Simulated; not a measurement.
Exchange energies: the exact (Fock) value of the Kohn-Sham orbitals and density-functional approximations, in hartree. Species: Al3+ [Ne]; F7+ [He]; I2+ [Kr] 4d10 5s2 5p3; Rn [Rn]. Method: non-relativistic Kohn-Sham, r2SCAN, spin-polarised, spherical densities, point nucleus; meta-GGA in the generalised Kohn-Sham scheme; computed with a radial shooting solver on a logarithmic mesh with Libxc functionals. Every spin shell is full or empty, so the densities are truly spherical. Functionals are evaluated on that one density, not self-consistently.

functional,Al3+,F7+,I2+,Rn
exact,-17.4302,-5.39849,-173.416,-387.410
LDA,-15.922,-4.6346,-165.13,-372.95
PBE,-17.313,-5.2949,-172.64,-385.90
RPBE,-17.432,-5.3860,-172.96,-386.33
OPTX,-17.426,-5.3720,-175.62,-394.84
B86b,-17.429,-5.3463,-173.36,-387.20
TPSS,-17.475,-5.4028,-172.85,-385.52
SCAN,-17.487,-5.4032,-173.67,-387.46
r2SCAN,-17.451,-5.4032,-173.20,-386.55

Timing: 4 timed runs behind this took 0.12 to 0.38 s of wall time each, on one thread (processor not recorded).
